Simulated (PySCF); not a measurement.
**Telling isomers of C$_{5}$H$_{4}$F$_{4}$ apart by NMR**

Single conformer, no solvent, equivalent nuclei averaged, no relativistic terms. GFN2-xTB structure; J couplings at B3LYP/pcJ-1 (spin–dipole term left out of most H,H and C,H couplings); shieldings: GIAO PBE0/pcSseg-1; PySCF.

References, each an isolated molecule treated in the same way: 1H (σ = 31.72 ppm), 13C (σ = 186.93 ppm) against TMS. Multiplet labels drop J under 1 Hz and among equivalent protons, and merge close values. Unscaled 3J(H,H) run several per cent high. Splittings of carbon signals by F and P are missing where no couplings were computed. Where no couplings were computed, multiplicities follow the n + 1 count of equivalent neighbours, and m marks all less simple cases (inequivalent or close neighbours, rings, F or P nearby). One-bond C–F couplings are unscaled and too large by tens of Hz. Shifts are as computed. Against solution values, carbons near 30 ppm lie about +3 ppm off and those near 130 ppm about +5 ppm. Of 1211 compounds with measured shifts, 218 miss one by over three times the rms of a fit or turn the order of signals round; such compounds aren't used in these exercises.

(1) Tabulate the signals of `FC1=C(C(F)(F)F)CC1`, `C=C(/C=C/F)C(F)(F)F`, `F/C=C/CC(F)=C(F)F` and their relative energies.

(2) What is the quickest way to tell C=C(/C=C/F)C(F)(F)F from F/C=C/CC(F)=C(F)F?

(3) What is the quickest way to tell FC1=C(C(F)(F)F)CC1 from C=C(/C=C/F)C(F)(F)F?

(4) What is the quickest way to tell FC1=C(C(F)(F)F)CC1 from F/C=C/CC(F)=C(F)F?

Answers

(1) 
```tsv
SMILES	carbon types	δC	δH	E rel. (kcal/mol)
FC1=C(C(F)(F)F)CC1	3×C 2×CH2	162.2, 127.6, 114.1, 34.0, 19.4	2.80 (m, 2H), 2.29 (m, 2H)	2.1
C=C(/C=C/F)C(F)(F)F	2×C 2×CH 1×CH2	166.9, 140.9, 131.9, 126.0, 115.1	7.58 (m, 1H), 6.25 (m, 1H), 6.04 (m, 1H), 5.67 (m, 1H)	0.0
F/C=C/CC(F)=C(F)F	2×C 2×CH 1×CH2	166.5, 160.8, 138.8, 113.8, 29.3	6.96 (ddt, 1H), 5.97 (ddt, 1H), 2.99 (m, 2H)	24.5
```

Energies are electronic energies at PBE0/pcSseg-1 on these geometries, without zero-point or thermal terms, each for the one conformer computed, which needn't be the lowest.

(2) Both give the same number of carbon signals, with the same numbers of each carbon type, so the positions decide. The first has a terminal =CH2 carbon at 126.0 ppm, the second an allylic sp3 CH2 at 29.3 ppm. Their most deshielded carbons lie at 166.9 and 166.5 ppm. In the proton spectra the most deshielded non-exchanging signals are 7.58 (m, 1H) and 6.96 (ddt, J = 85.7, 11.9, 1.3 Hz, 1H).

(3) Both give the same number of carbon signals, but DEPT or the intensities differ. The first has an allylic sp3 CH2 at 34.0 ppm, the second an alkene CH at 166.9 ppm. Their most deshielded carbons lie at 162.2 and 166.9 ppm. In the proton spectra the most deshielded non-exchanging signals are 2.80 (m, 2H) and 7.58 (m, 1H).

(4) Both give the same number of carbon signals, but DEPT or the intensities differ. The first has a fully substituted alkene carbon (C) at 114.1 ppm, the second an alkene CH at 160.8 ppm. Their most deshielded carbons lie at 162.2 and 166.5 ppm. In the proton spectra the most deshielded non-exchanging signals are 2.80 (m, 2H) and 6.96 (ddt, J = 85.7, 11.9, 1.3 Hz, 1H).

Wall-clock times with 13 atoms in the input: PBE0/pcSseg-1 NMR shielding (3 runs), 24 to 33 s each on one thread (processor not recorded); B3LYP/pcJ-1 indirect spin-spin coupling, 4 min on one thread of Intel Xeon at 2.5 GHz. Each time covers all that its run computed. Some hosts were shared with other jobs.
